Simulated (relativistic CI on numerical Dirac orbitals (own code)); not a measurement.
Method of calculation: Dirac-Coulomb-Breit CI, separate exchange-only KLI orbitals for each configuration, model QED, unscaled Slater integrals (own radial code, finite nucleus).

The strongest absorption lines from the ground level of an ion, among the configurations computed and to levels below about 95.9 eV (vacuum wavelength in nm, gf): 17.056 (13), 17.087 (25), 21.237 (1.2), 21.455 (0.72), 28.008 (0.76), 29.425 (0.68), 37.058 (0.94), 39.300 (0.95).

(1) Which ion is it?
A. Og X
B. Fl IV
C. Og VIII
D. Og VI

Answers

(1) C. Og VIII has 111 electrons and the ground level 6d10 7s 2S_1/2; the strongest line goes to 6d9 7s 6f 2P°_3/2. The pattern of lines fixes the number of electrons, and along that sequence the line energies rise steadily with the charge (about as its square where n changes within one kind of shell, about linearly where n is kept but much faster in heavy ions where fine structure, which grows about as Z⁴, sets the gap, and irregularly where shells cross), which fixes Z. Configurations outside the model, such as inner-shell arrays, can give stronger lines. At this charge configurations can still be misplaced by up to about 7 % of their energy. Levels and lines within the n = 5 or 6 shells can be off by up to 10 % or somewhat more, and those that change n by about 2 %, since core polarisation is missing.

LS names give the leading component of a level, which can be under half, so a name can repeat, a term be missing and a line seem to break the LS rules.

Run time: the run behind this took 2.5 s of wall time on one thread of Arm Neoverse N1. The host was shared with other jobs.
